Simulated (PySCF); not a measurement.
Caution: the restricted solution is unstable towards spin-unrestricted or complex orbitals, so a lower solution exists.

The numbers are results of PBE0-D3(BJ)/def2-TZVP (PySCF 2.14.0), not measurements.

```python
import json, numpy as np
from pyscf import gto, dft
from fastk import lowrank_exchange
atoms = """
F      2.161993    -0.382075     0.178939
C      1.315259     0.245134    -0.593393
Si    -0.517411     0.034151     0.041799
H     -0.757753    -0.771003     1.271959
H     -1.220105    -0.560533    -1.125719
H     -0.981984     1.434325     0.226416
"""
def scf(charge, spin, dm0=None):
    mol = gto.M(atom=atoms, basis='def2-tzvp', ecp={}, charge=charge, spin=spin, verbose=4, max_memory=1680)
    mf = dft.KS(mol, xc='pbe0').density_fit(auxbasis="def2-universal-jkfit")
    mf.disp = 'd3bj'
    mf.grids.level = 3
    mf.conv_tol = 1e-8
    mf.max_cycle = 60
    mf.kernel(dm0)
    if not mf.converged:
        mf = mf.newton().run(mf.mo_coeff, mf.mo_occ).undo_soscf()
    return mf
mf = scf(0, 0)
lowrank_exchange(mf)  # same exchange matrices as the stock routine, built faster for response steps
e, occ = np.ravel(mf.mo_energy), np.ravel(mf.mo_occ)
ev = 27.211386245988
occupied, empty = np.sort(e[occ > 0]) * ev, np.sort(e[occ == 0]) * ev
print("highest occupied levels (eV):", np.round(occupied[-6:], 3))
print("lowest empty levels (eV):", np.round(empty[:6], 3))
res = dict(converged=bool(mf.converged), energy=mf.e_tot, dispersion=float(mf.get_dispersion()) if mf.do_disp() else 0.0, nlc=bool(mf.do_nlc()), nao=mf.mol.nao, cycles=mf.cycles,
           occupied=occupied[-8:].tolist(), empty=empty[:8].tolist(), dipole=mf.dip_moment().tolist(), s2=float(mf.spin_square()[0]),
           mulliken=mf.mulliken_pop(verbose=3)[1].tolist(), meta_lowdin=mf.mulliken_meta(verbose=3)[1].tolist())
mf.grids = dft.gen_grid.Grids(mf.mol).set(level=1).build()  # coarser grid for the response steps
res["stable_to_uks"] = bool(mf.stability(internal=False, external=True, return_status=True)[3])
json.dump(res, open("result.json", "w"))
```

Output (fastk is a local helper that only speeds up exchange builds; the second block of atomic charges is the meta-Löwdin one):

```
nuclear repulsion = 92.3527889794704
number of shells = 47
number of NR pGTOs = 179
number of NR cGTOs = 117
basis = def2-tzvp
ecp = {}

******** <class 'pyscf.df.df_jk.DFRKS'> ********
method = DFRKS
initial guess = minao
damping factor = 0
level_shift factor = 0
DIIS = <class 'pyscf.scf.diis.CDIIS'>
diis_start_cycle = 1
diis_space = 8
diis_damp = 0
SCF conv_tol = 1e-08
SCF conv_tol_grad = None
SCF max_cycles = 60
direct_scf = False
XC library pyscf.dft.libxc version 7.1.2
    S. Lehtola, C. Steigemann, M. J. T. Oliveira, and M. A. L. Marques,  SoftwareX 7, 1–5 (2018)
XC functionals = pbe0
    C. Adamo and V. Barone,  J. Chem. Phys. 110, 6158 (1999)
    M. Ernzerhof and G. E. Scuseria,  J. Chem. Phys. 110, 5029 (1999)
radial grids:
    Treutler-Ahlrichs [JCP 102, 346 (1995); DOI:10.1063/1.469408] (M4) radial grids

becke partition: Becke, JCP 88, 2547 (1988); DOI:10.1063/1.454033
grids dens level: 3
symmetrized grids: False
small_rho_cutoff = 0
Initial guess from minao.
tot grids = 76984
******** <class 'pyscf.df.df.DF'> ********
auxbasis = def2-universal-jkfit
Calc dispersion correction with DFTD3.
Parameters: xc=pbe0, version=d3bj, atm=False
init E= -428.91315487604
  HOMO = -0.205879107305897  LUMO = -0.137695728542127  gap/eV = 1.85536
cycle= 1 E= -428.86230858011  delta_E= 0.0508  |g|= 0.393  |ddm|= 1.88
  HOMO = -0.256438806016384  LUMO = -0.140986221699912  gap/eV = 3.14162
cycle= 2 E= -428.817348505011  delta_E= 0.045  |g|= 0.663  |ddm|= 0.463
  HOMO = -0.234903509584804  LUMO = -0.113592125711641  gap/eV = 3.30105
cycle= 3 E= -428.88857978189  delta_E= -0.0712  |g|= 0.0668  |ddm|= 0.299
  HOMO = -0.231364863817277  LUMO = -0.107049221469815  gap/eV = 3.38280
cycle= 4 E= -428.889284536374  delta_E= -0.000705  |g|= 0.0174  |ddm|= 0.0471
  HOMO = -0.235961045834614  LUMO = -0.111114762205077  gap/eV = 3.39724
cycle= 5 E= -428.889353445659  delta_E= -6.89e-05  |g|= 0.00582  |ddm|= 0.0275
  HOMO = -0.234949253502961  LUMO = -0.109959102906778  gap/eV = 3.40116
cycle= 6 E= -428.889363462999  delta_E= -1e-05  |g|= 0.000724  |ddm|= 0.00687
  HOMO = -0.234885814034755  LUMO = -0.109914821750699  gap/eV = 3.40063
cycle= 7 E= -428.889363649437  delta_E= -1.86e-07  |g|= 0.000197  |ddm|= 0.00117
  HOMO = -0.234910671342668  LUMO = -0.109936133868608  gap/eV = 3.40073
cycle= 8 E= -428.88936366259  delta_E= -1.32e-08  |g|= 3.54e-05  |ddm|= 0.000285
  HOMO = -0.234906882106841  LUMO = -0.109930186858662  gap/eV = 3.40079
cycle= 9 E= -428.889363663032  delta_E= -4.42e-10  |g|= 6.6e-06  |ddm|= 5.39e-05
  HOMO = -0.234906948995921  LUMO = -0.109930316030493  gap/eV = 3.40079
Extra cycle  E= -428.889363663041  delta_E= -8.98e-12  |g|= 6.59e-06  |ddm|= 1.2e-05
converged SCF energy = -428.889363663041
highest occupied levels (eV): [-14.495 -14.268 -12.127 -10.296 -10.108  -6.392]
lowest empty levels (eV): [-2.991  0.197  0.918  1.215  1.691  3.473]
Calc dispersion correction with DFTD3.
Parameters: xc=pbe0, version=d3bj, atm=False
Dipole moment(X, Y, Z, Debye): -1.05137, -0.53977,  0.98166
 ** Mulliken atomic charges  **
charge of    0F =     -0.06756
charge of    1C =     -0.05197
charge of    2Si =      0.13221
charge of    3H =     -0.01416
charge of    4H =      0.00074
charge of    5H =      0.00072
 ** Mulliken atomic charges  **
charge of    0F =     -0.14860
charge of    1C =     -0.04071
charge of    2Si =      0.40173
charge of    3H =     -0.08785
charge of    4H =     -0.06227
charge of    5H =     -0.06231
tot grids = 24312
rhf_real2complex: lowest eigs of H = [0.02696151 0.18474907 0.20636377]
<class 'pyscf.df.df_jk.DFRKS'> wavefunction is stable in the real -> complex stability analysis
rhf_external: lowest eigs of H = [-0.03842167  0.13624304  0.15108888]
<class 'pyscf.df.df_jk.DFRKS'> wavefunction has an RHF/RKS -> UHF/UKS instability
```

Cost: roughly 12 core-seconds.
